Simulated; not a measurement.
Results of a calculation; reference values are marked as such.
Fr LXXXVI, 2 electrons, occupied as [He]. Code: a radial shooting solver on a logarithmic mesh with Libxc functionals. Model: scalar-relativistic Kohn-Sham, PBE, spin-polarised, spherical densities, point nucleus.

Unscreened Slater integrals over Kohn-Sham orbitals (hartree). They are taken over the spin-up orbitals. Empty in this configuration: 2s.

| integral | value |
|---|---|
| F0(1s,1s) | 65.034 |
| F0(1s,2s) | 21.712 |
| G0(1s,2s) | 2.3861 |
| F0(2s,2s) | 15.225 |

Time and hardware: the calculation behind this took 0.05 s on one thread (processor not recorded).
